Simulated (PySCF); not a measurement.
## Spin-rotation constants: `OC[C@@H](F)Br`, C₂H₄BrFO

Geometry:
| atom | x (Å) | y (Å) | z (Å) |
| --- | --- | --- | --- |
| O1 | -1.596 | -0.069 | 0.074 |
| C2 | -0.333 | -0.531 | 0.411 |
| C3 | 0.780 | 0.307 | -0.176 |
| F4 | 0.650 | 0.305 | -1.531 |
| Br5 | 0.719 | 2.146 | 0.449 |
| H6 | -1.621 | 0.042 | -0.884 |
| H7 | -0.245 | -0.536 | 1.508 |
| H8 | -0.150 | -1.569 | 0.058 |
| H9 | 1.778 | -0.071 | 0.091 |

Method: PySCF, GIAO mPW1PW91/ANO-RCC-VDZP magnetisability, rotational g tensor and spin-rotation constants, non-relativistic, gas phase. Geometry: PBE0-D3(BJ)/def2-SVP.

The calculation is non-relativistic, which matters for the atoms heavier than Zn.

**Question.** Give the nuclear spin-rotation constants along the inertial axes (H = +C I·J) beside the isotropic shieldings.

**Answer.** Rotational constants 5.1763, 2.0311, 1.6826 GHz. A star marks the isotopologue with that one atom substituted, in its own axes.
```
atom  isotope  Caa (kHz)  Cbb (kHz)  Ccc (kHz)  mean (kHz)  σ (ppm)
  F4      19F      1.333      1.558      1.846       1.579    349.0
 Br5     79Br      3.873      3.977      3.365       3.738   2199.2
  H6       1H     -0.590     -0.143     -0.072      -0.268     29.7
  H7       1H     -0.480     -0.045     -0.079      -0.201     28.1
  H8       1H      0.061     -0.146     -0.149      -0.078     27.4
  H9       1H     -0.487     -0.115      0.058      -0.181     25.1
  O1     17O*     -0.309     -0.130     -0.099      -0.179    322.3
  C2     13C*      1.117      0.450      0.344       0.637    119.8
  C3     13C*      1.466      0.535      0.487       0.829     77.0
```
For the geometry as given, no vibrational averaging.

The PySCF run behind this (9 atoms in its input) took 30 s of wall time on one thread of Arm Neoverse N1, with a peak memory of 0.62 GiB. The host was shared, so the time is rough.
